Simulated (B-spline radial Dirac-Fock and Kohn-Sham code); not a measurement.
Magnetic form factor of the 5f shell of Cf³⁺

System: the Cf³⁺ ion, 1s2 2s2 2p6 3s2 3p6 3d10 4s2 4p6 4d10 4f14 5s2 5p6 5d10 5f9 6s2 6p6, inside a Watson sphere of charge -3 and radius 1.8 Å (a model of the Madelung potential; inside it an electron's potential energy is raised by 24.0 eV).

Input file task.json (cfg lists n, l and occupation; rrms is the nuclear radius in fm):

```json
{"items": [{
  "Z": 98,
  "q": 3,
  "cfg": [[1, 0, 2], [2, 0, 2], [2, 1, 6], [3, 0, 2], [3, 1, 6], [3, 2, 10], [4, 0, 2], [4, 1, 6], [4, 2, 10], [4, 3, 14], [5, 0, 2], [5, 1, 6], [5, 2, 10], [5, 3, 9], [6, 0, 2], [6, 1, 6]],
  "A": 251,
  "rrms": 5.8435,
  "watson": [-3, 1.8],
  "do": ["scatter"],
  "s": [0.0, 0.05, 0.1, 0.15, 0.2, 0.25, 0.3, 0.35, 0.4, 0.45, 0.5, 0.6, 0.7, 0.8, 0.9, 1.0, 1.1, 1.2, 1.4, 1.6, 1.8, 2.0, 2.5, 3.0, 3.5, 4.0, 5.0, 6.0],
  "pz": [0, 0.1, 0.15, 0.21, 0.31, 0.46, 0.67, 0.98, 1.4, 2.1, 3.1, 4.5, 6.6, 9.7, 14.0, 21.0, 30.0, 44.0, 65.0, 95.0, 140.0],
  "hv_scatter": [1000, 2000, 17479.3, 20000, 30000, 50000, 100000, 1000000]
}]}
```

Launch: `python xray_run.py task.json out`

Method: Dirac-Fock orbitals of the configuration average with a finite nucleus. Computed with a radial B-spline solver. ⟨j_K⟩ is the integral of the 5f radial density with the spherical Bessel function j_K(4πsr), s = sin θ/λ.

Hund's rules give S = 5/2, L = 5, J = 15/2 for 5f9, so g = 1.333, and the dipole approximation is F = ⟨j0⟩ + C₂⟨j2⟩ with C₂ = (2 − g)/g = 0.500.

```csv
s (Å⁻¹),⟨j0⟩,⟨j2⟩,⟨j4⟩,⟨j6⟩,F (dipole)
0,1.0000,0.0000,0.0000,0.0000,1.0000
0.05,0.9729,0.0107,0.0001,0.0000,0.9783
0.1,0.8969,0.0401,0.0008,0.0000,0.9169
0.15,0.7849,0.0809,0.0037,0.0001,0.8254
0.2,0.6538,0.1242,0.0098,0.0006,0.7160
0.25,0.5192,0.1628,0.0194,0.0018,0.6007
0.3,0.3930,0.1918,0.0321,0.0041,0.4889
0.35,0.2824,0.2093,0.0466,0.0076,0.3870
0.4,0.1908,0.2155,0.0614,0.0123,0.2986
0.45,0.1187,0.2118,0.0753,0.0182,0.2246
0.5,0.0647,0.2005,0.0873,0.0247,0.1649
0.6,0.0010,0.1637,0.1035,0.0385,0.0828
0.7,-0.0214,0.1201,0.1086,0.0510,0.0387
0.8,-0.0208,0.0796,0.1043,0.0604,0.0190
0.9,-0.0102,0.0468,0.0933,0.0658,0.0132
1,0.0026,0.0231,0.0788,0.0674,0.0141
1.1,0.0136,0.0078,0.0631,0.0657,0.0175
1.2,0.0212,-0.0006,0.0479,0.0613,0.0209
1.4,0.0265,-0.0043,0.0233,0.0481,0.0244
1.6,0.0228,0.0004,0.0080,0.0333,0.0230
```

Radial moments of the shell: ⟨r²⟩ = 1.493, ⟨r⁴⟩ = 4.467, ⟨r⁶⟩ = 25.82 in powers of bohr.
